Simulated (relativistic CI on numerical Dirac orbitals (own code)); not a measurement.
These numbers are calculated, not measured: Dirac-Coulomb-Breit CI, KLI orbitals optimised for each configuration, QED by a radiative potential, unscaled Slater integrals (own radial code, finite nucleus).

The strongest absorption lines from the ground level of an ion, among the configurations computed and to levels below about 532 eV (vacuum wavelength in Å, gf): 23.491 (0.047), 23.541 (0.077), 23.600 (0.072), 23.783 (10), 24.054 (0.038), 24.823 (6.8), 25.703 (0.037), 25.862 (0.97).

Task: Which ion is it?
A. Mc59+
B. Fm44+
C. Ds52+
D. Ds54+

Result: D. Ds54+ has 56 electrons and the ground level 4s2.4p6.4d10.4f10 5I_8; the strongest line goes to 4s2.4p6.4d9.4f11 5H°_7. The pattern of lines fixes the number of electrons, and along that sequence the line energies rise steadily with the charge (about as its square where n changes within one kind of shell, about linearly where n is kept but much faster in heavy ions where fine structure, which grows about as Z⁴, sets the gap, and irregularly where shells cross), which fixes Z. Configurations outside the model, such as inner-shell arrays, can give stronger lines. At this charge energies of transitions that change n are usually good to better than 1 %, and those within a shell (Δn = 0) to a few per cent.

LS names give the leading component of a level, which can be under half, so a name can repeat, a term be missing and a line seem to break the LS rules.

The calculation behind this needed 2.3 s of wall time on one thread (processor not recorded).
